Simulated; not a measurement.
Reactions of `[BH2][GaH][F]`.

Isolated molecules relaxed with PBE0-D4/def2-TZVP; ΔE leaves out vibrations. CCSD(T)/CBS adds triple-zeta CCSD(T) − MP2 to the extrapolated MP2 energy (def2 sets, frozen cores). For Br, Ga, Ge outer-core shells are correlated without core-valence functions, which leaves a few kJ/mol of doubt a bond. Scalar relativity is left out up to krypton. Each species was taken in one conformer, which may not be the lowest.

```json
{"reaction": "`[BH2][GaH][F]` + `C[SiH2][GeH2][OH]` → `[BH2][GaH][SiH2]C` + `[OH][GeH2][F]`", "HF/CBS(def2) (kcal/mol)": "4.6"}
{"reaction": "`[BH2][GaH][F]` + `O=COC(F)[SiH3]` → `BC(F)OC=O` + `[F][GaH][SiH3]`", "HF/CBS(def2) (kcal/mol)": "-11.5"}
{"reaction": "`[BH2][GaH][F]` + `NBCBr` → `[F][GaH][Br]` + `BCBN`", "HF/CBS(def2) (kcal/mol)": "-52.6"}
{"reaction": "`[BH2][GaH][F]` + `O[SiH]1C=C1` → `[BH2][GaH][OH]` + `F[SiH]1C=C1`", "HF/CBS(def2) (kcal/mol)": "1.2"}
{"reaction": "`[BH2][GaH][F]` + `N[SiH]([SiH3])S` → `BN[SiH]([SiH3])S` + `[F][GaH2]`", "HF/CBS(def2) (kcal/mol)": "-36.7"}
{"reaction": "`[BH2][GaH][F]` + `C=CB(C)BCl` → `C=C[B](C)[GaH][F]` + `BBCl`", "HF/CBS(def2) (kcal/mol)": "0.1"}
{"reaction": "`[BH2][GaH][F]` + `OB(F)[SiH2]S` → `[BH2][Ga]([OH])[F]` + `FB[SiH2]S`", "HF/CBS(def2) (kcal/mol)": "20.0"}
```

Question: Give the CCSD(T)/CBS values in the same order. (Best estimate.)

Answer: Computed: 4.4, -10.8, -48.5, -1.5, -37.2, -1.3, 19.1 kcal/mol.

Largest T1 diagnostic: 0.015, for `O=COC(F)[SiH3]`.

Wall times of runs on species here (4 to 13 atoms): PBE0-D4/def2-TZVP relaxation (22 runs), 9.5 s to 4 min each on 2 to 4 threads, plus one NVIDIA H100 GPU for one of the runs; PBE0-D4/def2-TZVP vibrational analysis (17 runs), 27 s to 5.6 min each on 2 to 4 threads, plus one NVIDIA H100 GPU for one of the runs. They ran on various AMD EPYC, Arm Neoverse and Intel Xeon processors (where recorded). Some hosts and some GPUs were shared, and the program was a development build.
